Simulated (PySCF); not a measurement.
Proton affinity (−ΔH): calculation against experiment

Level of theory: ωB97X-D3(BJ)/def2-TZVP single points in PySCF, grid level 2; every species was optimised with PBE0-D3(BJ)/def2-SVP. Thermal corrections: PBE0-D3(BJ)/def2-SVP frequencies, unscaled, ideal gas at 298.15 K and 1 bar, quasi-RRHO entropy.

```tsv
molecule	computed / kJ/mol	measured / kJ/mol	difference
methyl bromide, CBr (CH3Br)	670	664	6
carbon disulfide, S=C=S (CS2)	692	682	11
oxirane, C1CO1 (C2H4O)	776	774	1
acetic acid, CC(=O)O (C2H4O2)	801	784	17
CCCO (C3H8O)	791	787	5
2,3-butanedione, CC(=O)C(C)=O (C4H6O2)	776	802	-26
cyclobutanone, O=C1CCC1 (C4H6O)	815	802	12
formamide, NC=O (CH3NO)	830	822	7
dimethyl sulfoxide, CS(C)=O (C2H6OS)	900	884	16
N,N-dimethylthioformamide, CN(C)C=S (C3H7NS)	921	906	14
CCNC (C3H9N)	952	942	10
```

Measured values: NIST Chemistry WebBook, evaluated or the median of agreeing entries. Evaluated proton affinities, basicities and acidities carry uncertainties of about 8 kJ/mol, some more. Mean signed difference 6.6 kJ/mol, mean absolute 11.4 kJ/mol, over these rows.

2,3-butanedione: the gap is larger than usual, and may come from another state, site, conformer or species, from the functional or basis, or from an outlying measurement.

Notes. methyl bromide: the best site listed is a halogen, a weak base; protonation of a C–C, C–H or other σ bond isn't listed and may be favoured.

Problem. What do calculation and experiment give for tert-butanol, `CC(C)(C)O` (C4H10O)?

Solution. Computed 823 kJ/mol, measured 803 kJ/mol.

Differences come from unrounded values, so a last digit can differ from that of the printed terms.

Timing: 12 timed runs behind this (inputs of 3 to 15 atoms) needed 60 s to 13 min of wall time each (median 3.9 min), on one thread of various AMD EPYC, Arm Neoverse and Intel Xeon processors. The hosts were shared, so the times are rough.
